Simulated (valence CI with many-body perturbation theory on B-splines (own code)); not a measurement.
**E1 transitions of Rg¹⁰⁴⁺**

Level of theory: configuration interaction combined with many-body perturbation theory (CI+MBPT): five valence electrons over a frozen Dirac-Fock core [He], radial functions for each j: 9 s, 9 p, 8 d, 6 f, 3 g, 1 h, with the one-electron correlation potential Σ1 (screened to all orders), the two-electron term Σ2, the three-electron term Σ3, Breit, model QED; selected single and double excitations, second order for the rest (own B-spline code, finite nucleus).

The last digits are not significant, and no measured levels were compared; by estimate large intervals hold to a few tenths of a per cent, small ones and those within an open d or f shell to about a per cent. Among the levels kept, up to 1800 cm⁻¹ of a level comes from second order outside the variational space, and about a tenth of that is noise between levels of different J, which matters for small intervals. The start configuration was taken from a lighter ion of the sequence.

Lines 201 to 250 of 300 in falling wavelength, among levels below 2462.8 Ry, chosen from the strongest by gf and those to the six lowest levels. Wavelengths and rates use the calculated energies. Electric multipoles are in the length gauge, E1 and E2 with the static RPA response of the core. Weak lines are less certain than strong ones. Lines between different terms over intervals too small for the method are left out, as are lines whose strength nearly cancels. The highest levels of a list are the least certain.

Levels are named by their leading jj configuration (3d3/2^4 stands for four electrons in 3d with j = 3/2), which in mixed levels can hold well under half, so a name can repeat and another be missing. Letters in brackets count levels of one name in rising energy.

```csv
λ vac (Å),Upper,Lower,A (s⁻¹),S (a.u.) with core polarisation,S without
0.6329,(2s 2p1/2^2 2p3/2 3p1/2) J=3/2 [b],(2s^2 2p1/2 2p3/2^2) J=1/2,8.17e+11,4.09e-07,4.09e-07
0.6315,(2s^2 2p1/2^2 4d5/2) J=5/2,(2s^2 2p1/2 2p3/2^2) J=5/2,7.58e+10,5.65e-08,5.65e-08
0.6311,(2s^2 2p1/2^2 4d5/2) J=5/2,(2s^2 2p1/2 2p3/2^2) J=3/2,6.52e+10,4.85e-08,4.86e-08
0.6292,(2s 2p1/2^2 2p3/2 3p1/2) J=3/2 [b],(2s^2 2p1/2 2p3/2^2) J=5/2,1.21e+12,5.97e-07,5.97e-07
0.6289,(2s 2p1/2^2 2p3/2 3p1/2) J=1/2,(2s^2 2p1/2 2p3/2^2) J=3/2,8.35e+11,2.05e-07,2.05e-07
0.6289,(2s 2p1/2^2 2p3/2 3p1/2) J=3/2 [b],(2s^2 2p1/2 2p3/2^2) J=3/2,9.77e+11,4.80e-07,4.80e-07
0.5827,(2s^2 2p1/2 2p3/2 3p3/2) J=1/2 [a],(2s 2p1/2^2 2p3/2^2) J=1/2,4.28e+11,8.35e-08,8.35e-08
0.5826,(2s^2 2p1/2 2p3/2 3p3/2) J=3/2 [a],(2s 2p1/2^2 2p3/2^2) J=1/2,1.39e+11,5.43e-08,5.43e-08
0.5812,(2s^2 2p1/2 2p3/2 3p3/2) J=3/2 [b],(2s 2p1/2^2 2p3/2^2) J=1/2,2.01e+10,7.79e-09,7.78e-09
0.5798,(2s^2 2p1/2 2p3/2 3p3/2) J=1/2 [b],(2s 2p1/2^2 2p3/2^2) J=1/2,5.02e+11,9.65e-08,9.65e-08
0.5774,(2s^2 2p1/2^2 5p1/2) J=1/2,(2s 2p1/2^2 2p3/2^2) J=1/2,3.19e+11,6.07e-08,6.07e-08
0.5773,(2s^2 2p1/2 2p3/2 3p3/2) J=5/2 [a],(2s 2p1/2^2 2p3/2^2) J=5/2,2.89e+11,1.65e-07,1.65e-07
0.5772,(2s^2 2p1/2 2p3/2 3p3/2) J=7/2,(2s 2p1/2^2 2p3/2^2) J=5/2,7.79e+10,5.91e-08,5.91e-08
0.5772,(2s^2 2p1/2 2p3/2 3p3/2) J=3/2 [a],(2s 2p1/2^2 2p3/2^2) J=5/2,1.52e+11,5.76e-08,5.75e-08
0.5758,(2s^2 2p1/2 2p3/2 3p3/2) J=3/2 [b],(2s 2p1/2^2 2p3/2^2) J=5/2,1.67e+09,6.30e-10,6.29e-10
0.5757,(2s^2 2p1/2 2p3/2 3p3/2) J=5/2 [b],(2s 2p1/2^2 2p3/2^2) J=5/2,1.76e+11,9.92e-08,9.91e-08
0.5671,(2s 2p1/2 2p3/2^3) J=3/2 [a],(2s^2 2p1/2^2 2p3/2) J=3/2,1.63e+11,5.86e-08,5.86e-08
0.5661,(2s 2p1/2 2p3/2^3) J=5/2,(2s^2 2p1/2^2 2p3/2) J=3/2,2.04e+10,1.10e-08,1.10e-08
0.5636,(2s 2p1/2^2 2p3/2 3d3/2) J=5/2,(2s 2p1/2^2 2p3/2^2) J=3/2,1.74e+14,9.23e-05,9.24e-05
0.5632,(2s 2p1/2^2 2p3/2 3d3/2) J=3/2,(2s 2p1/2^2 2p3/2^2) J=1/2,5.71e+14,2.01e-04,2.01e-04
0.5631,(2p1/2 2p3/2^4) J=1/2,(2s 2p1/2^2 2p3/2^2) J=1/2,1.99e+11,3.50e-08,3.51e-08
0.5629,(2s 2p1/2^2 2p3/2 3d3/2) J=1/2,(2s 2p1/2^2 2p3/2^2) J=3/2,5.82e+14,1.03e-04,1.03e-04
0.5628,(2s 2p1/2^2 2p3/2 3d3/2) J=1/2,(2s 2p1/2^2 2p3/2^2) J=1/2,3.40e+14,5.99e-05,5.99e-05
0.5625,(2s 2p3/2^4) J=1/2,(2s^2 2p1/2 2p3/2^2) J=1/2,1.90e+06,3.34e-13,3.78e-13
0.5623,(2s 2p1/2 2p3/2^3) J=3/2 [b],(2s^2 2p1/2^2 2p3/2) J=3/2,4.42e+11,1.55e-07,1.55e-07
0.5622,(2s 2p1/2 2p3/2^3) J=1/2,(2s^2 2p1/2^2 2p3/2) J=3/2,7.72e+11,1.35e-07,1.36e-07
0.5602,(2s^2 2p1/2^2 5s) J=1/2,(2s^2 2p1/2 2p3/2^2) J=1/2,8.94e+10,1.55e-08,1.55e-08
0.5599,(2s^2 2p1/2 2p3/2 3d3/2) J=3/2 [a],(2s^2 2p1/2 2p3/2^2) J=1/2,2.74e+14,9.49e-05,9.50e-05
0.5594,(2s^2 2p1/2 2p3/2 3d3/2) J=1/2 [a],(2s^2 2p1/2 2p3/2^2) J=1/2,5.73e+14,9.91e-05,9.91e-05
0.5593,(2s 2p3/2^4) J=1/2,(2s^2 2p1/2 2p3/2^2) J=3/2,8.81e+11,1.52e-07,1.52e-07
0.5590,(2s^2 2p1/2 2p3/2 3d3/2) J=3/2 [b],(2s^2 2p1/2 2p3/2^2) J=1/2,5.82e+14,2.01e-04,2.01e-04
0.5585,(2s^2 2p1/2 2p3/2 3d3/2) J=1/2 [b],(2s^2 2p1/2 2p3/2^2) J=1/2,2.70e+14,4.64e-05,4.65e-05
0.5585,(2s^2 2p1/2^2 3d3/2) J=3/2,(2s^2 2p1/2^2 2p3/2) J=3/2,1.35e+15,4.66e-04,4.66e-04
0.5584,(2s 2p1/2^2 2p3/2 3d3/2) J=5/2,(2s 2p1/2^2 2p3/2^2) J=5/2,7.44e+14,3.84e-04,3.84e-04
0.5582,(2s 2p1/2^2 2p3/2 3d3/2) J=7/2,(2s 2p1/2^2 2p3/2^2) J=5/2,3.87e+14,2.66e-04,2.66e-04
0.5581,(2s 2p1/2^2 2p3/2 3d3/2) J=3/2,(2s 2p1/2^2 2p3/2^2) J=5/2,1.27e+15,4.36e-04,4.36e-04
0.5571,(2s^2 2p1/2 2p3/2 3d3/2) J=5/2 [a],(2s^2 2p1/2 2p3/2^2) J=5/2,8.90e+14,4.56e-04,4.56e-04
0.5570,(2s^2 2p1/2 2p3/2 3d3/2) J=3/2 [a],(2s^2 2p1/2 2p3/2^2) J=5/2,1.54e+14,5.26e-05,5.27e-05
0.5570,(2s^2 2p1/2^2 5s) J=1/2,(2s^2 2p1/2 2p3/2^2) J=3/2,6.81e+11,1.16e-07,1.16e-07
0.5569,(2s^2 2p1/2 2p3/2 3d3/2) J=5/2 [a],(2s^2 2p1/2 2p3/2^2) J=3/2,4.96e+10,2.54e-08,2.54e-08
0.5568,(2s^2 2p1/2 2p3/2 3d3/2) J=7/2,(2s^2 2p1/2 2p3/2^2) J=5/2,4.09e+14,2.79e-04,2.79e-04
0.5567,(2s^2 2p1/2 2p3/2 3d3/2) J=3/2 [a],(2s^2 2p1/2 2p3/2^2) J=3/2,9.81e+14,3.34e-04,3.34e-04
0.5563,(2s^2 2p1/2 2p3/2 3d3/2) J=5/2 [b],(2s^2 2p1/2 2p3/2^2) J=5/2,5.29e+13,2.70e-05,2.70e-05
0.5563,(2s^2 2p1/2 2p3/2 3d3/2) J=1/2 [a],(2s^2 2p1/2 2p3/2^2) J=3/2,9.91e+14,1.68e-04,1.68e-04
0.5562,(2s^2 2p1/2 2p3/2 3d3/2) J=3/2 [b],(2s^2 2p1/2 2p3/2^2) J=5/2,1.24e+15,4.22e-04,4.22e-04
0.5560,(2s^2 2p1/2 2p3/2 3d3/2) J=5/2 [b],(2s^2 2p1/2 2p3/2^2) J=3/2,4.43e+14,2.26e-04,2.26e-04
0.5559,(2s^2 2p1/2 2p3/2 3d3/2) J=3/2 [b],(2s^2 2p1/2 2p3/2^2) J=3/2,4.58e+13,1.55e-05,1.55e-05
0.5554,(2s^2 2p1/2 2p3/2 3d3/2) J=1/2 [b],(2s^2 2p1/2 2p3/2^2) J=3/2,4.74e+14,8.02e-05,8.02e-05
0.5498,(2s 2p1/2^2 2p3/2 3p3/2) J=3/2 [a],(2s^2 2p1/2 2p3/2^2) J=1/2,4.77e+11,1.56e-07,1.56e-07
0.5487,(2s 2p1/2^2 2p3/2 3p3/2) J=1/2 [a],(2s^2 2p1/2 2p3/2^2) J=1/2,2.03e+12,3.31e-07,3.31e-07
```

The run behind this took 2.4 min of wall time on one thread of Arm Neoverse V2. The host was shared with other jobs.
